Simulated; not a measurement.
The multiplicity was assumed; other spin states weren't computed.

B3LYP has the VWN-RPA correlation part, as in Gaussian. 

Cartesian coordinates (Å):
```xyz
36

Cu    -0.7791     0.7615     0.6367
Cu     0.7817    -0.7589    -0.6366
C      1.4478    -0.2054     2.1413
C     -1.4441     0.2062    -2.1424
C      2.2998    -0.3114     3.3908
C     -2.3040     0.3022    -3.3873
C     -1.3557    -2.0960     0.6967
C      1.3570     2.0996    -0.6959
C     -2.1774    -3.3051     1.0974
C      2.1771     3.3091    -1.0987
H      1.6649    -0.6204     4.2436
H     -1.6637     0.4980    -4.2684
H      3.1265    -1.0296     3.2492
H     -3.0695     1.0909    -3.2809
H      2.7088     0.6890     3.6360
H     -2.8016    -0.6744    -3.5549
H     -2.3923    -3.2680     2.1826
H      2.3751     3.2792    -2.1875
H     -1.6526    -4.2410     0.8374
H      1.6592     4.2447    -0.8248
H     -3.1504    -3.2702     0.5668
H      3.1582     3.2664    -0.5840
H     -3.0097     0.6479     1.6007
H      3.0121    -0.6458    -1.6020
H     -3.0560     1.6176     0.4283
H      3.0585    -1.6172    -0.4309
O      1.8378    -0.8355     1.1043
O     -1.8370     0.8322    -1.1039
O      0.4045     0.5147     2.2224
O     -0.3969    -0.5078    -2.2254
O     -0.3297    -2.2986    -0.0227
O      0.3277     2.3025     0.0187
O     -1.7656    -0.9591     1.1045
O      1.7706     0.9622    -1.0983
O     -2.7864     1.5756     1.3708
O      2.7877    -1.5735    -1.3729
```
Charge 0, spin multiplicity 3.

Task: What total energy, highest occupied spin orbital and dipole moment does B3LYP-D3(BJ)/def2-SVP // PBE-D3(BJ)/def2-SVP give?

Result: 
```yaml
total_energy: -4346.9346 Ha
highest_occupied_spin_orbital: -7.02 eV
dipole_moment: 0.03 D
```
